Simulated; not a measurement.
Polarisability of the dubnium ion Db2+, [Rn] 5f14 6d2 7s1, at imaginary frequency. All-electron calculation, scalar-relativistic Kohn-Sham, PBE, spin-unpolarised, spherical densities, finite nucleus; Fermi nuclear charge, rms radius 5.96 fm (estimated from 0.836 A^(1/3) + 0.57 fm). Program: a radial shooting solver on a logarithmic mesh with Libxc functionals. Response by self-consistent Sternheimer equations with the Hartree and adiabatic LDA kernel, the relativistic mass of each level held fixed and spin-orbit coupling left out.

w (hartree)  alpha1(iw) (bohr^3)
0.00266                    23.68
0.0143                     23.64
0.0360                     23.42
0.0697                     22.73
0.118                      21.21
0.186                      18.64
0.280                      15.26
0.413                      11.71
0.605                      8.561
0.892                      6.016
1.35                       4.025
2.12                       2.477
3.59                       1.320
6.94                      0.5352
17.5                      0.1232

Static values: alpha1 = 23.69 bohr^3 (3.510 angstrom^3; uncoupled 39.02). C6 = 191.6, triple-dipole C9 = 2984 atomic units. One-pole (London) frequency 4 C6 / (3 alpha1^2) = 0.455 hartree, against 0.685 for minus the highest occupied eigenvalue.

Timing: the calculation behind this needed 2.1 s (wall time) on one thread (processor not recorded).
